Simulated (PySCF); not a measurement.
Compound: C₆H₈S.
SMILES with atom numbers: `[CH:1]#[C:2][C@@H:3]1[CH2:4][CH2:5][S:6][CH2:7]1` (hydrogens: H8 on C1; H9 on C3; H10, H11 on C4; H12, H13 on C5; H14, H15 on C7)

The same species was optimised twice, with GFN2-xTB and with PBE0-D3(BJ)/def2-SVP (PySCF), and the same property calculations (PySCF, gas phase) were run on both structures.

```
  coordinate  GFN2-xTB  PBE0-D3(BJ)/def2-SVP  change
   C1≡C2 (Å)     1.196                 1.211  +0.015
   C2–C3 (Å)     1.449                 1.457  +0.008
   C3–C7 (Å)     1.528                 1.534  +0.006
   S6–C7 (Å)     1.828                 1.825  -0.003
   C4–C5 (Å)     1.519                 1.520  +0.001
   C3–C4 (Å)     1.533                 1.534  +0.001
   C5–S6 (Å)     1.835                 1.834  -0.001
C2–C3–C7 (°)     111.2                 112.7    +1.5
C2–C3–C4 (°)     112.6                 114.0    +1.4
C3–C4–C5 (°)     106.1                 106.4    +0.3
C5–S6–C7 (°)      93.6                  93.9    +0.3
C1–C2–C3 (°)     178.7                 178.9    +0.2
C4–C3–C7 (°)     105.2                 105.5    +0.3
C4–C5–S6 (°)     106.5                 106.6    +0.1
C3–C7–S6 (°)     106.0                 106.0     0.0
```

Rotational constants: A = 5426, B = 1411, C = 1177 MHz (GFN2-xTB) against A = 5416, B = 1388, C = 1158 MHz (PBE0-D3(BJ)/def2-SVP). Point groups within 0.08 Å: C1 and C1.

On the GFN2-xTB structure: lowest singlet, TDDFT (eV) 4.99 [B3LYP/def2-SVPD]; lowest triplet, Tamm–Dancoff (eV) 4.59 [B3LYP/def2-SVPD]; isotropic polarisability (au) 87.9 [B3LYP/def2-SVPD]; HOMO (eV) -6.12 [B3LYP/def2-SVPD]; LUMO (eV) 0.08 [B3LYP/def2-SVPD]; dipole (D) 1.56 [B3LYP/def2-SVPD]; HOMO (eV) -6.34 [PBE0/pcSseg-1]; LUMO (eV) 0.60 [PBE0/pcSseg-1]; dipole (D) 1.61 [PBE0/pcSseg-1]; GIAO shielding of C1 (ppm) 110.3 [PBE0/pcSseg-1]; GIAO shielding of C2 (ppm) 98.2 [PBE0/pcSseg-1]; GIAO shielding of C3 (ppm) 150.5 [PBE0/pcSseg-1]; GIAO shielding of C4 (ppm) 145.3 [PBE0/pcSseg-1]; GIAO shielding of C5 (ppm) 150.7 [PBE0/pcSseg-1]; GIAO shielding of S6 (ppm) 520.4 [PBE0/pcSseg-1]; GIAO shielding of C7 (ppm) 144.4 [PBE0/pcSseg-1].

Question: What do these properties become on the PBE0-D3(BJ)/def2-SVP structure?

Answer: 
| property | level | on GFN2-xTB | on PBE0-D3(BJ)/def2-SVP | change |
| --- | --- | --- | --- | --- |
| lowest singlet, TDDFT (eV) | B3LYP/def2-SVPD | 4.99 | 5.02 | +0.03 |
| lowest triplet, Tamm–Dancoff (eV) | B3LYP/def2-SVPD | 4.59 | 4.62 | +0.03 |
| isotropic polarisability (au) | B3LYP/def2-SVPD | 87.9 | 89.2 | +1.3 |
| HOMO (eV) | B3LYP/def2-SVPD | -6.12 | -6.16 | -0.04 |
| LUMO (eV) | B3LYP/def2-SVPD | 0.08 | 0.05 | -0.03 |
| dipole (D) | B3LYP/def2-SVPD | 1.56 | 1.53 | -0.03 |
| energy, GFN2-xTB geometry as zero (kcal/mol) | B3LYP/def2-SVPD | 0.0 | -1.2 | -1.2 |
| HOMO (eV) | PBE0/pcSseg-1 | -6.34 | -6.38 | -0.04 |
| LUMO (eV) | PBE0/pcSseg-1 | 0.60 | 0.54 | -0.06 |
| dipole (D) | PBE0/pcSseg-1 | 1.61 | 1.59 | -0.02 |
| energy, GFN2-xTB geometry as zero (kcal/mol) | PBE0/pcSseg-1 | 0.0 | -0.4 | -0.4 |
| GIAO shielding of C1 (ppm) | PBE0/pcSseg-1 | 110.3 | 108.1 | -2.2 |
| GIAO shielding of C2 (ppm) | PBE0/pcSseg-1 | 98.2 | 97.7 | -0.5 |
| GIAO shielding of C3 (ppm) | PBE0/pcSseg-1 | 150.5 | 148.4 | -2.1 |
| GIAO shielding of C4 (ppm) | PBE0/pcSseg-1 | 145.3 | 144.7 | -0.6 |
| GIAO shielding of C5 (ppm) | PBE0/pcSseg-1 | 150.7 | 149.3 | -1.4 |
| GIAO shielding of S6 (ppm) | PBE0/pcSseg-1 | 520.4 | 521.8 | +1.4 |
| GIAO shielding of C7 (ppm) | PBE0/pcSseg-1 | 144.4 | 143.0 | -1.4 |

The heavy atoms differ by 0.027 Å rms after alignment. Among bonds between heavy atoms C1≡C2 changes most (+0.015 Å). Changes are differences of the printed values. Neither structure is proved a minimum here.

Wall time of the runs with 15 atoms in the input: PBE0/pcSseg-1 NMR shielding (2 runs), 19 to 20 s each; PBE0-D3(BJ)/def2-SVP geometry optimisation, 33 s; TDDFT B3LYP/def2-SVPD (2 runs), 29 to 68 s each. They ran on one thread (processor not recorded). The times give a sense of scale, and aren't a controlled comparison.
